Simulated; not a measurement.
Isolated molecules relaxed with PBE0-D4/def2-TZVP; ΔE leaves out vibrations. CCSD(T)/CBS is the MP2 limit (def2-TZVPP, def2-QZVPP) plus CCSD(T) − MP2 in def2-TZVPP, frozen cores. This one scheme is used for every species. Functionals use def2-TZVPP. One conformer a species, not always the lowest.

`FC(F)C(F)(F)F` + `CCO` → `CCOC(F)F` + `FC(F)F`  (substitution at a C–C bond)

`FC(F)C(F)(F)F`:

Cartesian coordinates in Å:
```
F -0.528 0.136 1.662
C 0.195 0.481 0.586
F 1.497 0.295 0.856
C -0.203 -0.418 -0.592
F -1.493 -0.244 -0.869
F 0.008 -1.697 -0.319
F 0.508 -0.085 -1.667
H 0.016 1.533 0.343
```

`CCO`:

Cartesian coordinates in Å:
```
C 0.895 -0.163 -0.084
C -0.614 -0.195 -0.200
O -1.261 0.442 0.883
H 1.359 -0.706 -0.911
H 1.218 -0.617 0.854
H 1.270 0.865 -0.113
H -0.972 -1.227 -0.188
H -0.930 0.245 -1.156
H -0.964 1.355 0.916
```

`CCOC(F)F`:

Z-matrix (Å, degrees):
```
C
C 1 1.505
H 1 1.092 2 109.9
H 1 1.091 2 110.8 3 -120.0
H 1 1.091 2 110.6 3 119.7
O 2 1.425 1 108.1 3 -179.8
H 2 1.095 1 111.1 3 -59.7
H 2 1.098 1 111.0 3 60.6
C 6 1.348 2 114.2 1 -173.8
F 9 1.338 6 107.7 2 171.3
F 9 1.361 6 111.2 2 -71.4
H 9 1.099 6 113.7 2 49.7
```

`FC(F)F`:

Z-matrix (Å, degrees):
```
C
F 1 1.331
F 1 1.331 2 108.5
F 1 1.331 2 108.5 3 -117.7
H 1 1.093 2 110.4 3 121.1
```

```json
{"level": "LDA (SPW92)", "ΔE (kJ/mol)": "-31.7", "difference from CCSD(T)/CBS": "-3.2"}
{"level": "PBE0-D4", "ΔE (kJ/mol)": "-31.3", "difference from CCSD(T)/CBS": "-2.8"}
{"level": "r2SCAN0-D4", "ΔE (kJ/mol)": "-31.9", "difference from CCSD(T)/CBS": "-3.4"}
{"level": "ωB97X-V", "ΔE (kJ/mol)": "-31.1", "difference from CCSD(T)/CBS": "-2.6"}
{"level": "r2SCAN0", "ΔE (kJ/mol)": "-31.7", "difference from CCSD(T)/CBS": "-3.2"}
{"level": "LC-ωPBE", "ΔE (kJ/mol)": "-30.5", "difference from CCSD(T)/CBS": "-2.0"}
{"level": "MP2/def2-SVP", "ΔE (kJ/mol)": "-38.3", "difference from CCSD(T)/CBS": "-9.8"}
{"level": "HF/def2-TZVPP", "ΔE (kJ/mol)": "-39.9", "difference from CCSD(T)/CBS": "-11.4"}
{"level": "HF/def2-QZVPP", "ΔE (kJ/mol)": "-39.7", "difference from CCSD(T)/CBS": "-11.2"}
{"level": "MP2/CBS(def2)", "ΔE (kJ/mol)": "-30.0", "difference from CCSD(T)/CBS": "-1.5"}
{"level": "CCSD(T)/CBS", "ΔE (kJ/mol)": "-28.5", "difference from CCSD(T)/CBS": "0"}
```

Largest T1 diagnostic among the species: 0.012.

Leaving LDA and LC-ωPBE aside and taking each functional with its dispersion term where it has one, the values, not all of them listed here, spread over 5.9 kJ/mol, from BHLYP-D4 to revPBE-D4. In def2-TZVPP, CCSD(T) changes the Hartree–Fock value by +7.7 kJ/mol (the triples alone add −0.1 kJ/mol) and MP2 changes it by +6.3 kJ/mol. At CCSD(T), def2-SVP lies −8.7 kJ/mol from the extrapolated value and def2-TZVPP −3.6 kJ/mol.

CCSD(T)/CBS has its own doubt, a few kJ/mol and more with outer-core shells, so smaller differences from it don't rank the levels.

Wall-clock times of runs on species here (5 to 12 atoms): revPBE-D4/def2-TZVPP single point (4 runs), 0.6 to 2.3 s each on 2 to 4 threads; PBE-D4/def2-TZVPP single point (4 runs), 0.65 to 2.8 s each on 2 to 4 threads; r2SCAN0-D4/def2-TZVPP single point (4 runs), 1.3 to 6 s each on 2 to 4 threads; wB97X-V/def2-TZVPP single point (4 runs), 1.8 to 8.5 s each on 2 to 4 threads; CCSD(T)/def2-QZVPP single point, 44 s on 4 threads; CCSD(T)/def2-TZVPP single point (4 runs), 4.3 s to 6.8 min each on 2 to 4 threads. They ran on Arm Neoverse V1 or Arm Neoverse V2 (where recorded). Some hosts were shared, and the program was a development build.
